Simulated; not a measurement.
`F/C=[CH]/[AlH2]` and `F/C=C/Br` differ in one atom or group.

PBE0-D4/def2-TZVP geometries, multiplicity 1.

Scalar relativity is left out up to krypton.

```tsv
property	`F/C=[CH]/[AlH2]`
size of the dipole moment (PBE/def2-TZVPP) / D	0.28
HOMO energy (PBE/def2-TZVPP) / eV	-6.84
LUMO energy (PBE/def2-TZVPP) / eV	-2.46
HOMO energy (PBE0/def2-TZVPP) / eV	-8.01
HOMO–LUMO gap (PBE0/def2-TZVPP) / eV	6.34
LUMO energy (B3LYP/def2-TZVPP) / eV	-1.89
```

Task: What does the change do to each property? (Estimate.)

Result: The calculation gave: 
```csv
property,`F/C=C/Br`,shift
size of the dipole moment (PBE/def2-TZVPP) / D,0.16,-0.12
HOMO energy (PBE/def2-TZVPP) / eV,-6.13,0.71
LUMO energy (PBE/def2-TZVPP) / eV,-1.24,1.22
HOMO energy (PBE0/def2-TZVPP) / eV,-7.34,0.67
HOMO–LUMO gap (PBE0/def2-TZVPP) / eV,7.09,0.75
LUMO energy (B3LYP/def2-TZVPP) / eV,-0.51,1.38
```

With PBE0 the HOMO rises by 0.67 eV and the LUMO rises by 1.42 eV, so the gap widens by about 0.75 eV. PBE moves the HOMO by 0.71 eV and ωB97M-V by 0.72 eV. The zero-point energy changes by -33.8 kJ/mol with -6 modes. Dipoles are sizes alone; their direction can turn.

B3LYP here is the variant with VWN-RPA as its local correlation; programs differ in this.

Spin–orbit coupling is left out; it splits and shifts lone-pair levels of the heavy atoms by tenths of an eV.

Positive LUMOs are unbound, so they and the gaps depend on the basis.

Wall-clock times of runs on species here (6 to 8 atoms): PBE0-D4/def2-TZVPP single point (2 runs), 3.6 to 4.3 s each; B97M-V/def2-TZVPP single point (2 runs), 11 to 14 s each; PBE0-D4/def2-TZVP relaxation (2 runs), 26 to 37 s each; PBE0-D4/def2-TZVP vibrational analysis (2 runs), 92 s to 2.6 min each. They ran on 2 threads of Arm Neoverse N1 or Arm Neoverse V1. The hosts were shared, and the program was a development build.
